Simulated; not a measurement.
Results of a calculation; reference values are marked as such.
Correlation energies from several functionals, in hartree. Species: Fr+ [Rn]; Tc [Kr] 4d5 5s2; B4+ 1s1; Eu2+ [Xe] 4f7; As [Ar] 3d10 4s2 4p3. Code: a radial shooting solver on a logarithmic mesh with Libxc functionals. Model: non-relativistic Kohn-Sham, PBE, spin-polarised, spherical densities, point nucleus. Every spin shell is full or empty, so the densities are truly spherical. Functionals are evaluated on that one density, not self-consistently.

PW92: Fr+ -9.0607; Tc -3.9374; B4+ -0.040547; Eu2+ -6.1122; As -2.9270
Chachiyo: Fr+ -8.9643; Tc -3.8782; B4+ -0.040122; Eu2+ -6.0302; As -2.8820
PBEsol: Fr+ -5.9942; Tc -2.4443; B4+ -0.0086896; Eu2+ -3.9293; As -1.7847
LYP: Fr+ -4.6951; Tc -2.0792; B4+ 0; Eu2+ -3.2035; As -1.5567
AM05: Fr+ -8.5491; Tc -3.6544; B4+ -0.035391; Eu2+ -5.7268; As -2.7020
TPSS: Fr+ -5.3592; Tc -2.1482; B4+ 0; Eu2+ -3.4913; As -1.5608
SCAN: Fr+ -5.3820; Tc -2.1605; B4+ 0; Eu2+ -3.5192; As -1.5690
r2SCAN: Fr+ -5.4028; Tc -2.1775; B4+ 0; Eu2+ -3.5356; As -1.5802
B95: Fr+ -6.6693; Tc -2.5959; B4+ 0; Eu2+ -4.3116; As -1.8590

Timing: 5 timed runs behind this needed 0.07 to 0.35 s of wall time each (median 0.23 s), on one thread (processor not recorded).
